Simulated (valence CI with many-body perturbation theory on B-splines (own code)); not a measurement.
Og¹²⁺: calculated level list

Level of theory: relativistic CI+MBPT: six valence electrons over a frozen Dirac-Fock core [Rn] 5f14, radial functions for each j: 7 s, 7 p, 8 d, 6 f, 4 g, 1 h, with the one-electron correlation potential Σ1 (screened to all orders), the two-electron term Σ2, the three-electron term Σ3, Breit, model QED; selected single and double excitations, second order for the rest, scaled by the run's own slope (own B-spline code, finite nucleus).

No measured levels were compared; by estimate terms of the open shell hold to 2 to 4 % of their energy, and close levels can change places. Core correlation moves these levels by up to 5100 cm⁻¹, and in measured spectra 5 to 20 % of such shifts remained as error; rates that hang on mixing are uncertain with them. Not all symmetries were solved, so the list stops early. Among the levels kept, up to 760 cm⁻¹ of a level comes from second order outside the variational space, and about a tenth of that is noise between levels of different J, which matters for small intervals. Only levels of the ground parity were solved; by the run's estimate the other parity begins above the list, which can be wrong where configurations are misplaced. The start configuration was taken from a lighter ion of the sequence.

Levels 1 to 6 of 6, with energies above the lowest level, (6d3/2^4 6d5/2^2) J=4. "Leading %" is the weight of the configuration and term that name the level; weights of strongly mixed levels are sums over their largest components and can fall short. In the jj column 3d3/2^4 stands for four electrons in 3d with j = 3/2.

```csv
No.,Configuration,Term,J,E (cm⁻¹),Leading %,g,Second component,Leading jj
1,6d6,3F,4,0.0,39,1.261,33 % 6d6 5D,6d3/2^4 6d5/2^2 (96 %)
2,6d6,3P,2,7978,38,1.277,22 % 6d6 3D,6d3/2^4 6d5/2^2 (95 %)
3,6d6,3P,0,26966,52,,28 % 6d6 1S,6d3/2^4 6d5/2^2 (89 %)
4,6d6,5D,3,57777,64,1.370,21 % 6d6 3F,6d3/2^3 6d5/2^3 (95 %)
5,6d6,5D,4,60787,43,1.182,22 % 6d6 3H,6d3/2^3 6d5/2^3 (95 %)
6,6d6,5D,1,62922,48,1.279,29 % 6d6 3P,6d3/2^3 6d5/2^3 (96 %)
```

The ionisation energy to 6d5 4P_5/2 of the next ion comes out as 206.18 eV. All 6 levels together are meant to be complete up to 70516 cm⁻¹.

The run behind this took 38 min of wall time on one thread of Intel Xeon at 2.3 GHz. The host was shared with other jobs, which can slow a run.
